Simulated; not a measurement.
Single points on GaMe2(iBu) (C6H15Ga).

```yaml
crystal:
  periodic: [false, false, false]
  atoms:
    - {symbol: C, position_ang: [2.535980, 0.810950, 0.846554]}
    - {symbol: C, position_ang: [-0.386941, 2.564732, 0.917571]}
    - {symbol: C, position_ang: [-0.484954, -0.914467, 0.952138]}
    - {symbol: C, position_ang: [-0.885937, -1.439397, -0.442644]}
    - {symbol: C, position_ang: [0.344107, -1.730709, -1.313031]}
    - {symbol: C, position_ang: [-1.845879, -0.478856, -1.157454]}
    - {symbol: Ga, position_ang: [0.546369, 0.807010, 0.903066]}
    - {symbol: H, position_ang: [2.948031, 1.353760, 1.723564]}
    - {symbol: H, position_ang: [2.888207, 1.355661, -0.055382]}
    - {symbol: H, position_ang: [2.969438, -0.208386, 0.829628]}
    - {symbol: H, position_ang: [-0.204642, 3.089018, -0.045371]}
    - {symbol: H, position_ang: [0.016904, 3.221836, 1.716141]}
    - {symbol: H, position_ang: [-1.482006, 2.470047, 1.055233]}
    - {symbol: H, position_ang: [-1.395602, -0.759751, 1.571426]}
    - {symbol: H, position_ang: [0.135495, -1.674611, 1.475467]}
    - {symbol: H, position_ang: [-1.428695, -2.405519, -0.308677]}
    - {symbol: H, position_ang: [0.911033, -0.797356, -1.532967]}
    - {symbol: H, position_ang: [0.060785, -2.178438, -2.288108]}
    - {symbol: H, position_ang: [1.045828, -2.426579, -0.808764]}
    - {symbol: H, position_ang: [-1.356394, 0.499456, -1.364405]}
    - {symbol: H, position_ang: [-2.745468, -0.269555, -0.542906]}
    - {symbol: H, position_ang: [-2.185679, -0.888865, -2.131077]}
basis:
  gaussian: {orbitals: def2-TZVP, initial_orbitals: start.molden}
hamiltonian: {xc: pbe0, dispersion: d4}
scf: {omitted_lower_state_checks: [starts]}
output: {orbitals: {seedname: orbitals}}
```

The file start.molden holds the orbitals of an earlier run on this structure, at another level or in another basis.

```sh
$ dft run in.yaml --threads 4 --pin off --events-out ev --progress --plain --max-ram 4787MiB
```

Output, abridged:

```
Functional definition: PBE0
2153 factors; their error is unknown
mean field evaluation 1: about -58580.2049 eV, gradient 2.5e2 eV
mean field evaluation 2: about -58652.2795 eV, gradient 1.2e2 eV
mean field evaluation 4: about -58791.2932 eV, gradient 5.6e1 eV
mean field evaluation 8: about -58832.6271 eV, gradient 6.4e-1 eV
mean field -58832.62784211 eV, -2162.0591950101 hartree, gradient 9.2e-6 eV, S^2 0.000000; 0 other end points of the search recorded, 0 dependent functions left out
reference -58832.62788523 eV, -2162.0591965947 hartree; 41, 41 occupied and 283, 283 virtual orbitals, 2153 factors
Total energy: -58833.07186726 eV, -2162.0755126333 hartree
Checks for a lower state left out: starts
```

It took 11 s on 4 threads of Arm Neoverse V2 on a shared host, peak host memory 1.4 GiB.

The first input with `hamiltonian: {xc: pbe, dispersion: d4}`, `output: {forces: true, orbitals: {seedname: orbitals}}` (abridged; 6 s):

```
Functional definition: PBE
mean field -58830.21668231 eV, -2161.9705865218 hartree, gradient 2.1e-5 eV, S^2 0.000000
Total energy: -58830.73309763 eV, -2161.9895644349 hartree
Atom 0 force     0.301860     0.012798    -0.012181 eV/Å
Atom 1 force    -0.129553     0.277528    -0.007997 eV/Å
Atom 2 force    -0.081314    -0.164489     0.191222 eV/Å
Atom 3 force    -0.113784    -0.202818    -0.001502 eV/Å
Atom 4 force     0.193176    -0.011999    -0.113401 eV/Å
Atom 5 force    -0.117661     0.165949    -0.091278 eV/Å
Atom 6 force    -0.000880    -0.001507     0.001776 eV/Å
Atom 7 force    -0.101669    -0.144226    -0.228134 eV/Å
Atom 8 force    -0.086153    -0.146778     0.236795 eV/Å
Atom 9 force    -0.120531     0.281914     0.004681 eV/Å
Atom 10 force    -0.054712    -0.131322     0.251514 eV/Å
Atom 11 force    -0.111677    -0.170115    -0.209772 eV/Å
Atom 12 force     0.300549     0.026039    -0.037076 eV/Å
Atom 13 force     0.221066    -0.043032    -0.166643 eV/Å
Atom 14 force    -0.157768     0.182168    -0.145240 eV/Å
Atom 15 force     0.127855     0.228334    -0.024636 eV/Å
Atom 16 force    -0.150409    -0.230964     0.055642 eV/Å
Atom 17 force     0.054764     0.116520     0.259069 eV/Å
Atom 18 force    -0.193063     0.179104    -0.121213 eV/Å
Atom 19 force    -0.115142    -0.249911     0.051503 eV/Å
Atom 20 force     0.236799    -0.063936    -0.149791 eV/Å
Atom 21 force     0.098247     0.090744     0.256663 eV/Å
Dipole moment:    -0.040525    -0.070801     0.004279 e Å
Checks for a lower state left out: starts
```

As the first input, with `correlation: {method: mp2}` and without the key `hamiltonian` (abridged; 9.5 s):

```
Functional definition: HF
mean field -58756.67848204 eV, -2159.2681075078 hartree, gradient 2.8e-6 eV, S^2 0.000000
15 core orbitals not correlated: weight in the atoms' cores, before any rotation towards them, 1.000 or more for the frozen orbitals, at most 0.000 for the correlated occupied ones
second order -34.47178467 eV of doubles, -0.00000000 eV of singles
Total energy: -58791.15026671 eV, -2160.5349222288 hartree
Checks for a lower state left out: starts
```

The first input with `gaussian: {orbitals: def2-SVP, initial_orbitals: start.molden}`, `hamiltonian: {xc: pbe, dispersion: d4}` (abridged; 2.6 s):

```
Functional definition: PBE
mean field -58816.40949223 eV, -2161.4631816453 hartree, gradient 1.1e-5 eV, S^2 0.000000
Total energy: -58816.92589278 eV, -2161.4821590153 hartree
Checks for a lower state left out: starts
```

The first input with `gaussian: {orbitals: def2-SVP, initial_orbitals: start.molden}` (abridged; 4.1 s):

```
Functional definition: PBE0
mean field -58819.08170297 eV, -2161.5613835787 hartree, gradient 1.6e-5 eV, S^2 0.000000
Total energy: -58819.52571979 eV, -2161.5777008959 hartree
Checks for a lower state left out: starts
```

As the first input, with `hamiltonian: {xc: {name: B3LYP}, dispersion: d4}` (abridged; 8.5 s):

```
Functional definition: B3LYP
mean field -58849.42759724 eV, -2162.6765746238 hartree, gradient 1.4e-5 eV, S^2 0.000000
Total energy: -58850.24604958 eV, -2162.7066521925 hartree
Checks for a lower state left out: starts
```

First input, but with `hamiltonian: {xc: {name: B2PLYP}}` and without the key `output` (abridged; 15 s):

```
Functional definition: B2PLYP
mean field -58819.60836988 eV, -2161.5807382306 hartree, gradient 5.8e-6 eV, S^2 0.000000
15 core orbitals not correlated: weight in the atoms' cores, before any rotation towards them, 1.000 or more for the frozen orbitals, at most 0.000 for the correlated occupied ones
second order -42.02734658 eV of doubles, -0.00000000 eV of singles
Total energy: -58830.95599142 eV, -2161.9977556303 hartree
Checks for a lower state left out: starts
```

Geometry: PBE-D4/def2-SVP.

B3LYP takes the VWN-RPA correlation. Correlated methods freeze 15 core orbitals; core or outer-core shells of Ga are correlated, in sets that lack core-valence functions.
